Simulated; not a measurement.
A set of 12 reactions (ligand exchange), with CCSD(T)/CBS values in kJ/mol:

| reaction | ΔE |
| --- | --- |
| `F[CH]([AlH2])[SiH2][SiH3]` + `O[SiH3]` → `[SiH3]O[SiH2][SiH3]` + `F[CH2][AlH2]` | -103.4 |
| `[AlH2][BH]Cl` + CH₃NH₂ → `CNBCl` + `[AlH3]` | -176.0 |
| `CBC(C)=O` + `O[SiH2][SiH3]` → `CBO[SiH2][SiH3]` + `CC=O` | -141.0 |
| `C=C(F)[SiH2]Cl` + `CO[SiH2]N` → `CO[SiH2]N[SiH2]Cl` + `C=CF` | -78.3 |
| `BO[CH2][GeH3]` + `C=CN[SiH2]Cl` → `C=C[N]([GeH3])[SiH2]Cl` + `BOC` | -39.0 |
| `C[C](=N)[InH][Cl]` + `CC(C)N` → `CC(C)[NH][InH][Cl]` + `CC=N` | -37.3 |
| `OB(O)[SiH3]` + `[SiH3]C1=CN1` → `[SiH3]C1=CN1[SiH3]` + `OBO` | -62.0 |
| `NBCF` + `CNC` → `CN(C)BN` + `CF` | -92.3 |
| `N/[C]([AlH2])=C\C=O` + `[SH][SnH3]` → `[AlH2][S][SnH3]` + `N/C=C/C=O` | -142.4 |
| `[OH][Ga]([SH])[SiH2]F` + CH₃NH₂ → `CN[SiH2]F` + `[OH][GaH][SH]` | -68.5 |
| `C#[C][Zr]([OH])([OH])[OH]` + HBr → `[OH][Zr]([OH])([OH])[Br]` + `C#C` | -138.6 |
| `B[Se][SiH2][SiH3]` + `OCF` → `FCO[SiH2][SiH3]` + `B[SeH]` | -13.1 |

Calculated with an electronic-structure code (gas phase, PBE0-D4/def2-TZVP geometries, no zero-point term in ΔE). CCSD(T)/CBS adds triple-zeta CCSD(T) − MP2 to the extrapolated MP2 energy (def2 sets, frozen cores). This one scheme is used for every species. Double bonds are as drawn, so ΔE can hold a change between cis and trans. DFT in def2-TZVPP. B3LYP here is the variant with VWN-RPA as its local correlation; programs differ in this. def2 core potentials past Kr. For Br, Ga, Ge, In, Se, Sn, Zr outer-core shells are correlated without core-valence functions, which leaves a few kJ/mol of doubt a bond. Scalar relativity is left out up to krypton. One conformer a species, not always the lowest.

(1) Give the mean, mean absolute and largest difference (level minus CCSD(T)/CBS, kJ/mol) for: r2SCAN-D4, PBE0-D4, B3LYP-D4, ωB97M-V, B2PLYP, r2SCAN, PBE0, MP2/def2-TZVPP, SCS-MP2/def2-TZVPP, CCSD/def2-TZVPP, CCSD(T)/def2-TZVPP, HF/def2-QZVPP, MP2/def2-QZVPP, MP2/CBS(def2). (An estimate is asked.)

The largest T1 diagnostic in the set is 0.017, for `C#[C][Zr]([OH])([OH])[OH]` (customary mark 0.02).

CCSD(T)/CBS is a level of theory with its own doubt, and the functionals carry their triple-zeta basis error, so these figures describe this set and don't rank the functionals.

Answers

(1) The calculation gave: 
```json
{"level": "r2SCAN-D4", "mean": "2.2", "mean absolute": "4.1", "largest": "9.9"}
{"level": "PBE0-D4", "mean": "5.4", "mean absolute": "5.6", "largest": "10.5"}
{"level": "B3LYP-D4", "mean": "0.6", "mean absolute": "3.7", "largest": "9.7"}
{"level": "ωB97M-V", "mean": "0.2", "mean absolute": "3.3", "largest": "-7.6"}
{"level": "B2PLYP", "mean": "-0.4", "mean absolute": "3.6", "largest": "-7.6"}
{"level": "r2SCAN", "mean": "2.7", "mean absolute": "4.7", "largest": "10.5"}
{"level": "PBE0", "mean": "6.8", "mean absolute": "7.1", "largest": "13.4"}
{"level": "MP2/def2-TZVPP", "mean": "-3.8", "mean absolute": "4.4", "largest": "-11.4"}
{"level": "SCS-MP2/def2-TZVPP", "mean": "-3.8", "mean absolute": "4.8", "largest": "-8.3"}
{"level": "CCSD/def2-TZVPP", "mean": "-0.8", "mean absolute": "3.1", "largest": "-7.1"}
{"level": "CCSD(T)/def2-TZVPP", "mean": "0.2", "mean absolute": "2.3", "largest": "6.1"}
{"level": "HF/def2-QZVPP", "mean": "-9.3", "mean absolute": "10.7", "largest": "-33.1"}
{"level": "MP2/def2-QZVPP", "mean": "-4.2", "mean absolute": "4.6", "largest": "-11.4"}
{"level": "MP2/CBS(def2)", "mean": "-4.0", "mean absolute": "4.8", "largest": "-11.7"}
```

Wall-clock times of runs on species here (2 to 15 atoms): PBE0-D4/def2-TZVPP single point (47 runs), 0.35 to 12 s each on 2 to 4 threads, plus one NVIDIA H100 GPU for 3 of the runs; r2SCAN-D4/def2-TZVPP single point (47 runs), 0.65 to 9.5 s each on 2 to 4 threads, plus one NVIDIA H100 GPU for 3 of the runs; wB97M-V/def2-TZVPP single point (47 runs), 1.1 to 20 s each on 2 to 4 threads, plus one NVIDIA H100 GPU for 3 of the runs; CCSD(T)/def2-QZVPP single point (7 runs), 4.9 s to 3.2 min each on 2 threads, plus one NVIDIA H100 GPU for 2 of the runs; PBE0-D4/def2-TZVP relaxation (47 runs), 1.1 s to 3.9 min each on 2 to 4 threads, plus one NVIDIA H100 GPU for 4 of the runs; PBE0-D4/def2-TZVP vibrational analysis (35 runs), 3.5 s to 4.1 min each on 2 to 4 threads. They ran on various AMD EPYC, Arm Neoverse and Intel Xeon processors (where recorded). Some hosts and some GPUs were shared with other jobs. The program was a development build.
